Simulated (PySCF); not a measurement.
## MnO3(OH): computed shieldings and shifts

MnO3(OH), HMnO4, point group C3v.

Bonds: Mn1-O2 1.540 Å, Mn1-O3 1.541 Å, Mn1-O4 1.541 Å, Mn1-O5 1.673 Å. O5 carries H6.

GIAO calculations in PySCF on the PBE0-D3(BJ)/def2-SVP structure: isolated species, non-relativistic, equivalent atoms averaged; basis pcSseg-1 (pcSseg-2 on Mn).

Q: Give the isotropic shieldings (ppm) with B3LYP, PBE, PBE0.

A: 
| atoms | environment | B3LYP | PBE | PBE0 |
| --- | --- | --- | --- | --- |
| Mn1 | Mn bonded to 4 O | -4146 | -3159 | -4343 |
| O2/O3/O4 | oxygen bonded to Mn | -1307.5 | -937.4 | -1363.4 |
| O5 | oxygen bonded to Mn, H | 34.7 | 22.8 | 51.8 |
| H6 | hydrogen on an oxygen bonded to Mn | 22.89 | 22.24 | 23.02 |
| HOMO–LUMO gap (eV) | – | 4.29 | 2.54 | 4.76 |

Q: And the chemical shifts, against references computed in the same way?

A: 
```tsv
atoms	nucleus, reference	B3LYP	PBE	PBE0
Mn1	⁵⁵Mn, MnO4-	-59	-129	-27
O2/O3/O4	¹⁷O, H2O	1641.6	1272.0	1698.0
O5	¹⁷O, H2O	299.3	311.8	282.8
H6	¹H, TMS	8.50	8.96	8.24
```

Q: Which part of the shielding of Mn1 depends on the functional?

A: Diamagnetic: B3LYP 1923, PBE 1925, PBE0 1923 ppm; paramagnetic: B3LYP -6070, PBE -5084, PBE0 -6266 ppm. The diamagnetic part, set mainly by inner electrons, hardly moves; the paramagnetic part goes with low-lying magnetically allowed excitations and carries the spread.

Q: What couplings does PBE/pcJ-1 (pcSseg-1 on Mn) give?

A: ¹J(O5,H6) = -127.8, ²J(O2,O5) = 4.0, ²J(O2,O3) = 2.6 Hz (averaged over equivalent pairs; isotopes ¹⁷O, ¹H).

Unscaled 17O shifts of doubly bonded oxygen tend to come out too high, by tens of ppm or more. Experimental scales use liquid or dissolved standards, which lie at an offset from isolated H2O (liquid H2O: subtract about 36 ppm).

Wall time of the runs with 6 atoms in the input: B3LYP/pcSseg-1 Mn:pcSseg-2 NMR shielding, 20 s; PBE0/pcSseg-1 Mn:pcSseg-2 NMR shielding, 26 s; PBE/pcSseg-1 Mn:pcSseg-2 NMR shielding, 35 s; PBE/pcJ-1 Mn:pcSseg-1 indirect spin-spin coupling, 36 s. They ran on one thread (processor not recorded). Each time covers all that its run computed.
